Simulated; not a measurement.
`[SnH3]/[CH]=[C]1\[CH2][AlH]1` + `OCS` → `SC[O][SnH3]` + `C=[C]1[CH2][AlH]1`  (ligand exchange at the Sn–C bond)

Program: an electronic-structure code. Geometries: PBE0-D4/def2-TZVP. ΔE: electronic, gas phase. CCSD(T)/CBS is the MP2 limit (def2-TZVPP, def2-QZVPP) plus CCSD(T) − MP2 in def2-TZVPP, frozen cores. Functionals use def2-TZVPP. B3LYP here is the variant with VWN-RPA as its local correlation; programs differ in this. Elements past krypton have def2 core potentials. For Sn outer-core shells are correlated without core-valence functions, which leaves a few kJ/mol of doubt a bond. One conformer a species, not always the lowest.

**Question.** Is it downhill or uphill in electronic energy at CCSD(T)/CBS, and by how much? (Estimate.)

**Answer.** The calculation gave: Downhill: ΔE = -44.6 kJ/mol.

**Question.** What do these levels give: PBE-D4, r2SCAN-D4, B3LYP-D4, ωB97M-V, B2PLYP, PBE, PBE0, B3LYP, MP2/def2-TZVPP, SCS-MP2/def2-TZVPP, HF/def2-QZVPP, MP2/CBS(def2)? (Estimate.)

**Answer.** The calculation gave: PBE-D4 -44.8, r2SCAN-D4 -50.3, B3LYP-D4 -49.3, ωB97M-V -46.1, B2PLYP -47.2, PBE -44.9, PBE0 -42.1, B3LYP -49.4, MP2/def2-TZVPP -38.0, SCS-MP2/def2-TZVPP -42.6, HF/def2-QZVPP -52.4, MP2/CBS(def2) -42.3 kJ/mol.

Largest T1 diagnostic among the species: 0.014.

In def2-TZVPP, CCSD(T) changes the Hartree–Fock value by +11.1 kJ/mol (the triples alone add +0.2 kJ/mol) and MP2 changes it by +13.3 kJ/mol.

Wall times of runs on species here (7 to 12 atoms): PBE-D4/def2-TZVPP single point (4 runs), 1.1 to 3.9 s each; r2SCAN-D4/def2-TZVPP single point (4 runs), 1.9 to 7.5 s each; MP2/def2-QZVPP single point (4 runs), 7.5 to 45 s each; CCSD(T)/def2-TZVPP single point (4 runs), 12 s to 6.6 min each. They ran on 2 to 4 threads of Arm Neoverse V1 or Intel Xeon Platinum 8488C. The hosts were shared, and the program was a development build.
